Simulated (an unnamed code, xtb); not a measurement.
Final energies of boric acid (drawn as OB(O)O), multiplicity 1 in kcal/mol relative to the start "torsions set: O1-B2-O3-H6 = 180 deg, O1-B2-O4-H7 = -60 deg", each level at its own relaxed geometry (xtb for GFN2-xTB, else the unnamed code in def2-TZVP; correlated levels with the program's default frozen cores; the unnamed code runs restricted). An optimiser finds the nearest stationary point, so a lower structure may exist.

MP2 started from a stationary point reached with PBE0-D3(BJ)/def2-TZVP, and so inherits that basin.

The structure taken as zero, at frozen-core MP2/def2-TZVP:

```xyz
7

O     -1.0915    -0.8307    -0.0484
B      0.0000     0.0000     0.0000
O     -0.1686     1.3599    -0.0777
O      1.2601    -0.5292     0.1260
H     -1.9105    -0.3303    -0.1377
H      0.6760     1.8220    -0.0317
H      1.2344    -1.4918     0.1693
```
Charge 0, spin multiplicity 1.

| start | ends at MP2 as | GFN2-xTB | PBE | PBE0 | MP2 |
|---|---|---|---|---|---|
| reference geometry (rough xTB geometry) | same bonds (Cs); against the zero: another conformation or arrangement | 5.1 | 4.4 | 4.6 | 4.7 |
| torsions set: O1-B2-O3-H6 = 180 deg, O1-B2-O4-H7 = -60 deg | same bonds (C3h) | 0.0 | 0.0 | 0.0 | 0.0 |
